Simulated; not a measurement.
Reactions of C2H3AlF2 (`FC(F)=[CH][AlH2]`).

Computed with an electronic-structure code on PBE0-D4/def2-TZVP structures; ΔE is electronic, products minus reactants. CCSD(T)/CBS adds triple-zeta CCSD(T) − MP2 to the extrapolated MP2 energy (def2 sets, frozen cores). This one scheme is used for every species. DFT in def2-TZVPP. def2 core potentials past Kr. For Ge, Sn outer-core shells are correlated without core-valence functions, which leaves a few kJ/mol of doubt a bond. Scalar relativity is left out up to krypton. Each species was taken in one conformer, which may not be the lowest. Close contacts that the SMILES don't draw, and that count in the energies: Cl···B 2.18 Å in `[AlH2][BH]CCl`.

| reaction | ωB97M-V (kcal/mol) | r2SCAN-D4 (kcal/mol) | PBE-D4 (kcal/mol) | CCSD(T)/CBS(def2) (kcal/mol) |
| --- | --- | --- | --- | --- |
| `FC(F)=[CH][AlH2]` + `N[SiH2][SiH3]` → `[AlH2][NH][SiH2][SiH3]` + `C=C(F)F` | -18.5 | -18.4 | -17.7 | -19.4 |
| `FC(F)=[CH][AlH2]` + `[SiH3]N[SiH3]` → `[AlH2][N]([SiH3])[SiH3]` + `C=C(F)F` | -18.1 | -17.9 | -17.4 | -19.1 |
| `FC(F)=[CH][AlH2]` + `[OH][SnH3]` → `[OH][SnH2][AlH2]` + `C=C(F)F` | -0.8 | -1.6 | -3.8 | -3.1 |
| `FC(F)=[CH][AlH2]` + `[NH2][GeH2][CH]=O` → `O=[CH][GeH2][AlH2]` + `NC=C(F)F` | 17.6 | 15.1 | 11.1 | 16.9 |
| `FC(F)=[CH][AlH2]` + `C=CC[SiH3]` → `[AlH2][CH2][SiH3]` + `C=CC=C(F)F` | -0.4 | -2.1 | -2.4 | -1.1 |
| `FC(F)=[CH][AlH2]` + `BCCl` → `[AlH2][BH]CCl` + `C=C(F)F` | 13.6 | 12.5 | 9.1 | 12.4 |
| `FC(F)=[CH][AlH2]` + CH₃NH₂ → `C[NH][AlH2]` + `C=C(F)F` | -16.2 | -16.1 | -15.7 | -16.7 |
| `FC(F)=[CH][AlH2]` + H–F → `FC=C(F)F` + `[AlH3]` | 34.8 | 35.5 | 33.9 | 37.6 |

Largest T1 diagnostic: 0.015, for `O=[CH][GeH2][AlH2]`.

Wall-clock times of runs on species here (2 to 12 atoms): PBE-D4/def2-TZVPP single point (21 runs), 0.2 to 7 s each; r2SCAN-D4/def2-TZVPP single point (21 runs), 0.5 to 12 s each; PBE0-D4/def2-TZVP relaxation (21 runs), 0.76 s to 3.3 min each; PBE0-D4/def2-TZVP vibrational analysis (18 runs), 1.2 s to 4 min each. They ran on 2 to 4 threads of various Arm Neoverse and Intel Xeon processors (where recorded). Some hosts were shared, so the times are rough. The program was a development build.
